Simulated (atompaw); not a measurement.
# Scattering properties, PAW (atompaw) potential for radium

atompaw 4.2.0.5 input, output lines left out:

```
Ra 88
GGA-PBE loggrid 2001 logderivrange -4 5 226
7 7 6 4 0 0
7 0 1.75
7 1 0.25
6 2 0
0 0 0
c
c
c
c
c
v
v
c
c
c
c
v
v
c
c
c
v
c
2
3.00 3.00 2.05 2.05
n
n
y
1.8
n
custom polynom2 7 10 vanderbiltortho besselshape
3 0.5 troulliermartins
3.00
3.00
2.90
3.00
3.00
3.00
```

The phase is arctan(r·u′/u) with u = r·R(r), unwrapped; energies in Ry, scanned from -4 to 5 Ry. A pole is an energy at which the radial function vanishes at the test radius. The pseudo phase is shifted by a multiple of π to meet the all-electron one at the reference energy, and phase errors are pseudo minus all-electron; the curves can meet again beyond the range given. Levels narrower than the energy grid can be missing from the lists of poles.

A narrow feature of the pseudo curve, probably an extra level, lies near 0.36 Ry in the d channel; the grid steps over it, so the window and error are not given (n/a).

```
channel  radius (bohr)  reference energy (Ry)  poles, all-electron  poles, pseudo  unbroken range about the reference energy with phases within 0.05 rad  phase error 1 Ry above the reference energy (rad)
      s           3.02                  -0.23          -1.82, 4.23    -1.83, 2.16                                                              below 0.6                                             -0.100
      p           3.02                  -0.11                -0.77    -0.78, 3.88                                                              below 1.4                                             -0.005
      d           3.02                  -0.21                 1.14           1.15                                                                    n/a                                                n/a
```

Note: ghost states, extra bound levels that the all-electron valence spectrum of the same l lacks: s at -123.6 eV, p at -56.4 eV. A true bound ghost makes a file unfit for plane-wave use.

Phases in the d channel:

```csv
E (Ry),all-electron,pseudo
-4.00,1.393,1.390
-3.52,1.378,1.376
-3.04,1.360,1.357
-2.56,1.335,1.332
-2.08,1.300,1.296
-1.60,1.241,1.237
-1.12,1.127,1.123
-0.64,0.799,0.793
-0.16,-0.523,-0.523
0.32,-1.299,-1.324
0.80,-1.498,-1.493
1.28,-1.594,-1.593
1.76,-1.661,-1.661
2.24,-1.727,-1.726
2.72,-1.813,-1.808
3.20,-1.966,-1.941
3.68,-2.391,-2.255
4.16,-3.642,-3.237
4.64,-4.285,-4.128
```

The atompaw run behind this took 3 s on one thread (processor not recorded).
